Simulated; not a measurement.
A nudged elastic band was laid between two geometries of FGeH3 (5 atoms, charge 0, multiplicity 1).

All numbers below come from RKS r2SCAN-D4/def2-SVP.

```
movable images  : 9
climbing image  : yes
spring          : 5.0 eV/Å²
optimiser       : quadratic models (default)
start path      : through a guess of the saddle point
force threshold : 0.05 eV/Å
iteration limit : 60
end points      : relaxed
```

Image 0:

```xyz
5
Properties=species:S:1:pos:R:3
Ge 0.260 0.000 0.100
F 0.331 0.000 1.843
H 1.709 0.000 -0.398
H -0.492 1.272 -0.307
H -0.492 -1.272 -0.307
```

Image 10:

```xyz
5
Properties=species:S:1:pos:R:3
Ge -0.005 0.000 -0.787
F 1.158 0.000 1.208
H 2.033 0.000 0.888
H -0.935 1.139 -0.188
H -0.935 -1.139 -0.188
```

(1) What changes between the two ends?

(2) What energy profile does the band end with?

(3) What is the geometry of the highest image?

(4) What are the harmonic wavenumbers there?

Results:

(1) Bonds broken: Ge1–F2, Ge1–H3. Bonds formed: F2–H3. FGeH3 becomes FH + GeH2.

(2) The run converged. The highest image is number 6 of 0 to 10, 2.61 eV above the first end and 0.54 eV above the last; the last end lies 2.07 eV above the first. A vibrational analysis at the climbing image gives one clearly imaginary mode, 1172i cm⁻¹: a first-order saddle point. The orbitals stay closed-shell, which can raise the energy where a bond breaks towards radicals; this wasn't checked here.

| image | path coordinate (Å) | energy (eV) | Ge1–F2 (Å) | Ge1–H3 (Å) | F2–H3 (Å) |
| --- | --- | --- | --- | --- | --- |
| 0 | 0.00 | 0.00 | 1.75 | 1.53 | 2.63 |
| 1 | 0.22 | 0.08 | 1.74 | 1.53 | 2.45 |
| 2 | 0.44 | 0.37 | 1.75 | 1.52 | 2.22 |
| 3 | 0.66 | 0.90 | 1.78 | 1.52 | 1.97 |
| 4 | 0.88 | 1.64 | 1.84 | 1.52 | 1.73 |
| 5 | 1.10 | 2.33 | 1.94 | 1.56 | 1.49 |
| 6 | 1.32 | 2.61 | 2.04 | 1.64 | 1.26 |
| 7 | 1.55 | 2.37 | 2.16 | 1.82 | 1.04 |
| 8 | 1.79 | 2.17 | 2.28 | 2.09 | 0.96 |
| 9 | 2.02 | 2.09 | 2.30 | 2.37 | 0.94 |
| 10 | 2.26 | 2.07 | 2.31 | 2.64 | 0.93 |

(3) 
```xyz
5
Properties=species:S:1:pos:R:3
Ge 0.207 0.000 -0.369
F 0.982 0.000 1.517
H 1.634 0.000 0.444
H -0.754 1.218 -0.330
H -0.754 -1.218 -0.330
```

(4) 1172i, 441, 529, 704, 719, 945, 1861, 2075, 2094 cm⁻¹.

The run took 63 s on 1 thread of Intel(R) Xeon(R) 6975P-C (Granite Rapids), on a shared host, peak memory 0.12 GiB.
